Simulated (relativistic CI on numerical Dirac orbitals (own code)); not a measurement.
**Energy levels of Po XXXV**

Method of calculation: Dirac-Coulomb-Breit CI, KLI orbitals optimised for each configuration, QED by a radiative potential, unscaled Slater integrals (own radial code, finite nucleus).

Configuration list (outside the closed core [Ar] 3d10): 4s2.4p6.4d10.4f4, 4s2.4p6.4d9.4f5, 4s2.4p6.4d10.4f3.5s, 4s2.4p6.4d10.4f3.5p, 4s2.4p5.4d10.4f5, 4s2.4p6.4d10.4f2.5s2, 4s2.4p6.4d10.4f2.5s.5p, 4s2.4p6.4d10.4f3.5d, 4s.4p6.4d10.4f5, 4s2.4p6.4d10.4f2.5p2, 4s2.4p6.4d10.4f2.5s.5d, 4s2.4p6.4d9.4f4.5s, 4s2.4p6.4d9.4f3.5s2, 4s2.4p6.4d10.4f3.5f, 4s2.4p6.4d10.4f2.5p.5d, 4s2.4p6.4d10.4f3.6s, 4s2.4p6.4d10.4f3.5g, 4s2.4p6.4d10.4f2.5d2, 4s2.4p6.4d10.4f3.6d, 4p6.4d10.4f4.5s2. Levels of other configurations are missing.

The lowest level is 4s2.4p6.4d10.4f4 5I_4, with 63 % of that term; Hund's rules for 4s2.4p6.4d10.4f4 give 5I with J = 4, in agreement.

```
No.     Configuration  Term   J  E (cm⁻¹)   %  Next component (%)  jj configuration (%)
  1  4s2.4p6.4d10.4f4    5I   4       0.0  63               28 3H          4f5/2^4 (78)
  2  4s2.4p6.4d10.4f4    5I   5   41532.2  83               15 3H    4f5/2^3 4f7/2 (87)
  3  4s2.4p6.4d10.4f4    3F   2   44902.3  30               20 3D          4f5/2^4 (93)
  4  4s2.4p6.4d10.4f4    5I   6   67200.0  66               23 3K    4f5/2^3 4f7/2 (63)
  5  4s2.4p6.4d10.4f4    3G   4   73268.6  26               21 5I    4f5/2^3 4f7/2 (75)
  6  4s2.4p6.4d10.4f4    5F   1   76456.4  70               26 3D    4f5/2^3 4f7/2 (94)
  7  4s2.4p6.4d10.4f4    3K   7   80170.8  37               34 5I    4f5/2^3 4f7/2 (74)
  8  4s2.4p6.4d10.4f4    5F   3   87336.2  43               33 3G    4f5/2^3 4f7/2 (93)
  9  4s2.4p6.4d10.4f4    3K   8   88698.4  31               19 1L    4f5/2^3 4f7/2 (83)
 10  4s2.4p6.4d10.4f4    5G   2   90622.1  48               17 5F    4f5/2^3 4f7/2 (92)
 11  4s2.4p6.4d10.4f4    5G   3   94992.5  48               20 3F    4f5/2^3 4f7/2 (95)
 12  4s2.4p6.4d10.4f4    5S   2   97492.0  38               29 3P    4f5/2^3 4f7/2 (81)
 13  4s2.4p6.4d10.4f4    3G   5  111537.6  30               17 5F    4f5/2^3 4f7/2 (72)
 14  4s2.4p6.4d10.4f4    3K   6  113555.3  61               28 5I  4f5/2^2 4f7/2^2 (73)
 15  4s2.4p6.4d10.4f4    3P   0  120507.4  48               47 5D          4f5/2^4 (85)
 16  4s2.4p6.4d10.4f4    5I   7  123219.8  47               46 3L  4f5/2^2 4f7/2^2 (62)
 17  4s2.4p6.4d10.4f4    5F   4  124858.7  55               13 5G  4f5/2^2 4f7/2^2 (57)
 18  4s2.4p6.4d10.4f4    5I   8  132330.6  42               40 3M  4f5/2^2 4f7/2^2 (67)
 19  4s2.4p6.4d10.4f4    5G   4  142702.3  52               26 3H  4f5/2^2 4f7/2^2 (84)
 20  4s2.4p6.4d10.4f4    5F   2  146119.2  40               25 1D  4f5/2^2 4f7/2^2 (88)
 21  4s2.4p6.4d10.4f4    3G   3  147903.6  48               24 5G  4f5/2^2 4f7/2^2 (94)
 22  4s2.4p6.4d10.4f4    5G   5  151266.0  29               19 3H  4f5/2^2 4f7/2^2 (59)
 23  4s2.4p6.4d10.4f4    3I   5  153304.9  40               32 5F  4f5/2^2 4f7/2^2 (66)
 24  4s2.4p6.4d10.4f4    5D   1  153451.3  64               24 3P    4f5/2^3 4f7/2 (63)
 25  4s2.4p6.4d10.4f4    3F   2  153506.9  32               27 1D  4f5/2^2 4f7/2^2 (79)
 26  4s2.4p6.4d10.4f4    3F   4  154379.5  32               18 5D    4f5/2^3 4f7/2 (63)
 27  4s2.4p6.4d10.4f4    3P   1  155713.1  62               13 5D  4f5/2^2 4f7/2^2 (63)
 28  4s2.4p6.4d10.4f4    3L   8  161556.6  66               30 1L  4f5/2^2 4f7/2^2 (94)
 29  4s2.4p6.4d10.4f4    3M   9  161781.4  67               33 3L  4f5/2^2 4f7/2^2 (99)
 30  4s2.4p6.4d10.4f4    3D   3  162349.3  32               27 3F  4f5/2^2 4f7/2^2 (75)
 31  4s2.4p6.4d10.4f4    5G   6  162480.2  42               33 3H    4f5/2^3 4f7/2 (46)
 32  4s2.4p6.4d10.4f4    3H   5  167138.9  47               35 5G  4f5/2^2 4f7/2^2 (69)
 33  4s2.4p6.4d10.4f4    3P   0  167345.1  92                8 5D  4f5/2^2 4f7/2^2 (96)
 34  4s2.4p6.4d10.4f4    3F   4  169234.4  48               19 1G  4f5/2^2 4f7/2^2 (69)
 35  4s2.4p6.4d10.4f4    3F   2  172852.7  40               24 5G  4f5/2^2 4f7/2^2 (92)
 36  4s2.4p6.4d10.4f4    3I   6  173291.9  57               32 3H  4f5/2^2 4f7/2^2 (86)
 37  4s2.4p6.4d10.4f4    5D   2  178869.4  62               10 3F  4f5/2^2 4f7/2^2 (55)
 38  4s2.4p6.4d10.4f4    3I   7  181524.5  52               21 1K  4f5/2^2 4f7/2^2 (77)
 39  4s2.4p6.4d10.4f4    3K   7  184948.9  63               12 5I    4f5/2 4f7/2^3 (70)
 40  4s2.4p6.4d10.4f4    3H   6  189761.2  52               27 1I  4f5/2^2 4f7/2^2 (59)
 41  4s2.4p6.4d10.4f4    3M  10  191505.0  70               30 1N  4f5/2^2 4f7/2^2 (83)
 42  4s2.4p6.4d10.4f4    5I   8  191912.3  32               30 3M    4f5/2 4f7/2^3 (65)
 43  4s2.4p6.4d10.4f4    3F   3  192671.4  29               27 5D  4f5/2^2 4f7/2^2 (59)
 44  4s2.4p6.4d10.4f4    3G   4  197058.4  36               23 3H  4f5/2^2 4f7/2^2 (60)
 45  4s2.4p6.4d10.4f4    3K   6  202755.9  45               30 5G  4f5/2^2 4f7/2^2 (48)
 46  4s2.4p6.4d10.4f4    3H   4  205707.5  38               24 5D  4f5/2^2 4f7/2^2 (76)
 47  4s2.4p6.4d10.4f4    3F   3  208059.6  54               24 3G  4f5/2^2 4f7/2^2 (61)
 48  4s2.4p6.4d10.4f4    3H   5  209500.2  60               21 3G  4f5/2^2 4f7/2^2 (79)
 49  4s2.4p6.4d10.4f4    3H   4  210272.3  34               27 3G    4f5/2^3 4f7/2 (49)
 50  4s2.4p6.4d10.4f4    3I   5  212496.2  31               28 1H    4f5/2 4f7/2^3 (45)
 51  4s2.4p6.4d10.4f4    3F   2  217936.0  40               27 3P    4f5/2 4f7/2^3 (70)
 52  4s2.4p6.4d10.4f4    3L   9  220478.3  67               33 3M    4f5/2 4f7/2^3 (99)
 53  4s2.4p6.4d10.4f4    3D   1  220639.9  55               34 3P    4f5/2 4f7/2^3 (97)
 54  4s2.4p6.4d10.4f4    3F   3  224289.3  37               28 3G  4f5/2^2 4f7/2^2 (50)
 55  4s2.4p6.4d10.4f4    3F   3  224978.1  33               27 3D    4f5/2 4f7/2^3 (71)
 56  4s2.4p6.4d10.4f4    3H   6  229212.3  46               24 3I    4f5/2 4f7/2^3 (58)
 57  4s2.4p6.4d10.4f4    1L   8  231491.7  50               50 3K  4f5/2^2 4f7/2^2 (97)
 58  4s2.4p6.4d10.4f4    3G   4  231622.2  57               17 3H  4f5/2^2 4f7/2^2 (58)
 59  4s2.4p6.4d10.4f4    3F   2  232395.6  53               22 1D  4f5/2^2 4f7/2^2 (51)
 60  4s2.4p6.4d10.4f4    5D   0  233015.9  43               38 3P  4f5/2^2 4f7/2^2 (78)
 61  4s2.4p6.4d10.4f4    3K   7  235997.8  70               29 3I  4f5/2^2 4f7/2^2 (92)
 62  4s2.4p6.4d10.4f4    3H   5  238018.0  45               27 3G  4f5/2^2 4f7/2^2 (54)
 63  4s2.4p6.4d10.4f4    1G   4  239585.8  42               24 3F    4f5/2 4f7/2^3 (61)
 64  4s2.4p6.4d10.4f4    3G   5  240050.7  38               26 3I    4f5/2 4f7/2^3 (54)
 65  4s2.4p6.4d10.4f4    1K   7  246326.8  55               39 3I    4f5/2 4f7/2^3 (89)
 66  4s2.4p6.4d10.4f4    3H   6  247341.0  39               30 1I  4f5/2^2 4f7/2^2 (48)
 67  4s2.4p6.4d10.4f4    1D   2  252959.8  52               17 3D    4f5/2 4f7/2^3 (69)
 68  4s2.4p6.4d10.4f4    3F   3  253998.6  56               21 3D  4f5/2^2 4f7/2^2 (55)
 69  4s2.4p6.4d10.4f4    1N  10  255646.3  70               30 3M    4f5/2 4f7/2^3 (83)
 70  4s2.4p6.4d10.4f4    3F   4  258599.9  39               17 3H    4f5/2 4f7/2^3 (62)
```

Energies count from the lowest computed level. Filled j subshells are mostly left out of the jj labels.

The mean weight of the leading LS term, summed over parents, in these 70 levels is 49 %, and that of the leading jj configuration (from the same eigenvectors) 73 %, so the LS labels are nominal.

At this charge energies of transitions that change n are usually good to better than 1 %, and those within a shell (Δn = 0) to a few per cent. Terms inside the open d or f shell come out too wide with unscaled integrals, by 10 to 20 % near the neutral atom and by less at high charge.

LS names give the leading component of a level, which can be under half, so a name can repeat, a term be missing and a line seem to break the LS rules.

Run time: the run behind this took 21 s (wall time) on one thread (processor not recorded).
